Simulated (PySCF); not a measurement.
**Radial density of At (astatine, neutral)**

UHF, [Xe] 4f14 5d10 6s2 6p5, 2P determinant. All numbers are calculated (PySCF 2.14, scalar relativity by spin-free X2C-1e, in x2c-TZVPPall with one added diffuse shell each of s, p, d, f type (12s8p7d4f, 99 functions)).

```
r (bohr)  4πr²ρ (e/bohr)  4πr²(ρα − ρβ)
  0.0120           119.6         0.0030
  0.0202           105.5         0.0087
  0.0340           143.5         0.0118
  0.0573           153.7        -0.0014
  0.0963           132.5         0.0083
   0.162           136.0         0.0068
   0.273           95.18         0.0304
   0.458           71.40        -0.0005
   0.771           29.62         0.0777
    1.30           12.09         0.0654
    2.18           4.188         0.5408
    3.67          0.9207         0.1522
    6.17         0.03667         0.0037
    10.4       5.245e-05         0.0000
```

Densities and radii are taken from the X2C orbitals without a picture-change correction, which distorts them close to the nucleus.

Spin-orbit coupling, absent here, splits the open shell strongly.

Timing: the PySCF run behind this took 3.5 s of wall time on one thread of Arm Neoverse V2. The host was shared with other jobs. Work shared with other runs, such as the integrals, isn't counted.
